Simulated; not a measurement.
Reactions of `BO[CH2][GeH3]`.

Computed with an electronic-structure code on PBE0-D4/def2-TZVP structures; ΔE is electronic, products minus reactants. CCSD(T)/CBS adds triple-zeta CCSD(T) − MP2 to the extrapolated MP2 energy (def2 sets, frozen cores). This one scheme is used for every species. Functionals use def2-TZVPP. Elements past krypton have def2 core potentials. For Ge, In, Sb outer-core shells are correlated without core-valence functions, which leaves a few kJ/mol of doubt a bond. Scalar relativity is left out up to krypton. Each species was taken in one conformer, which may not be the lowest.

```
                                                            reaction  ωB97X-V (kJ/mol)  HF/CBS(def2) (kJ/mol)  PBE-D4 (kJ/mol)  CCSD(T)/CBS(def2) (kJ/mol)
             `BO[CH2][GeH3]` + `C=CCO` → `B/C=C/CO` + `O[CH2][GeH3]`               123                    122              120                         124
      `BO[CH2][GeH3]` + `C[NH][InH2]` → `C[N]([GeH3])[InH2]` + `BOC`               -34                    -39              -28                         -39
`BO[CH2][GeH3]` + `[CH3][SbH2]` → `[BH2][SbH][CH3]` + `O[CH2][GeH3]`               148                    152              143                         141
 `BO[CH2][GeH3]` + `C=C([SiH3])S` → `BSC(=C)[SiH3]` + `O[CH2][GeH3]`                46                     59               38                          42
                   `BO[CH2][GeH3]` + CH₃NH₂ → `CN[CH2][GeH3]` + `BO`               -26                    -22              -26                         -29
```

Largest T1 diagnostic: 0.016, for `C[NH][InH2]`.

Wall-clock times of runs on species here (5 to 13 atoms): PBE-D4/def2-TZVPP single point (14 runs), 0.75 to 3.6 s each on 2 to 4 threads, plus one NVIDIA H100 GPU for one of the runs; PBE0-D4/def2-TZVP vibrational analysis (11 runs), 13 s to 2.9 min each on 2 to 4 threads, plus one NVIDIA H100 GPU for one of the runs. They ran on various AMD EPYC, Arm Neoverse and Intel Xeon processors (where recorded). Some hosts and some GPUs were shared with other jobs. The program was a development build.
